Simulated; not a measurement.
Reaction (formal exchange of groups at the Si–N bond): `BN([SiH2][SiH3])[SiH2]Cl` + `BC=C` → `BC(=C)[SiH2][SiH3]` + `BN[SiH2]Cl`

Program: an electronic-structure code. Geometries: PBE0-D4/def2-TZVP. ΔE: electronic, gas phase. CCSD(T)/CBS adds triple-zeta CCSD(T) − MP2 to the extrapolated MP2 energy (def2 sets, frozen cores). Functionals use def2-TZVPP. Each species was taken in one conformer, which may not be the lowest.

CCSD(T)/CBS gives +9.7 kcal/mol.

Q: Another level gave +7.6 kcal/mol. Which?
A. PBE-D4/def2-TZVPP
B. CCSD(T)/def2-TZVPP
C. PBE/def2-TZVPP
D. r2SCAN-D4/def2-TZVPP

A: A. PBE-D4 7.6, PBE 6.4, CCSD(T)/def2-TZVPP 9.6, r2SCAN-D4 8.6 kcal/mol.

Largest T1 diagnostic among the species: 0.013.

The D4 term adds +2.0 kcal/mol with B3LYP and +1.2 kcal/mol with PBE0; it sums over pairs of atoms, weighted by their polarisabilities, and B3LYP, whose exchange is more repulsive, gets the larger term. From PBE to PBE0 (25 % exact exchange), in def2-TZVPP and without D4, ΔE moves by +0.8 kcal/mol.

CCSD(T)/CBS has its own doubt, a few kJ/mol and more with outer-core shells, so smaller differences from it don't rank the levels.

B3LYP here is the variant with VWN-RPA as its local correlation; programs differ in this.

Wall-clock times of runs on species here: PBE0-D4/def2-TZVP vibrational analysis (2 runs), 58 to 60 s each. They ran on 2 threads (processor not recorded). Development build of the program.
